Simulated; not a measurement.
All-electron atom: Rf V in [Rn] 5f14. Method: Dirac Kohn-Sham, BLYP, spin-unpolarised, spherical densities, finite nucleus; Fermi nuclear charge, rms radius 5.95 fm (estimated from 0.836 A^(1/3) + 0.57 fm); computed with a radial shooting solver on a logarithmic mesh with Libxc functionals.

Radial electron density D(r) = 4 pi r^2 rho(r):

| r (bohr) | D(r) (e/bohr) |
|---|---|
| 0.001551 | 73.71 |
| 0.001792 | 84.75 |
| 0.002069 | 96.66 |
| 0.002409 | 109.9 |
| 0.002782 | 122.9 |
| 0.003213 | 135.7 |
| 0.00371 | 147.8 |
| 0.004319 | 159.1 |
| 0.004988 | 167.6 |
| 0.005761 | 173.3 |
| 0.006653 | 175.6 |
| 0.007746 | 174.3 |
| 0.008945 | 169.8 |
| 0.01033 | 163.2 |
| 0.01193 | 156.3 |
| 0.01378 | 151.3 |
| 0.01604 | 150.8 |
| 0.01853 | 156.5 |
| 0.02139 | 168.1 |
| 0.02471 | 183.3 |
| 0.02876 | 198.6 |
| 0.03322 | 206.7 |
| 0.03836 | 205.0 |
| 0.04431 | 194.0 |
| 0.05158 | 178.7 |
| 0.05957 | 170.1 |
| 0.06879 | 174.2 |
| 0.07945 | 189.4 |
| 0.09249 | 205.0 |
| 0.1068 | 204.8 |
| 0.1234 | 185.0 |
| 0.1425 | 156.8 |
| 0.1659 | 138.8 |
| 0.1915 | 142.5 |
| 0.2212 | 155.1 |
| 0.2555 | 155.1 |
| 0.295 | 132.3 |
| 0.3435 | 95.74 |
| 0.3967 | 69.24 |
| 0.4581 | 59.31 |
| 0.5291 | 59.05 |
| 0.6159 | 57.18 |
| 0.7113 | 49.73 |
| 0.8215 | 39.58 |
| 0.9487 | 30.21 |
| 1.104 | 22.25 |
| 1.276 | 16.00 |
| 1.473 | 10.62 |
| 1.701 | 6.272 |
| 1.981 | 3.073 |
| 2.287 | 1.313 |
| 2.642 | 0.4628 |
| 3.051 | 0.1306 |
| 3.552 | 0.02561 |
| 4.102 | 0.003920 |
| 4.737 | 0.0004176 |

D(r) has 5 maxima, at r = 0.00682, 0.0349, 0.0994, 0.238, 0.542 bohr, and minima at 0.0150, 0.0615, 0.173, 0.488 bohr, inside which lie 2.15, 10.73, 30.31, 63.95 electrons.

Run time: the calculation behind this needed 0.25 s (wall time) on one thread (processor not recorded).
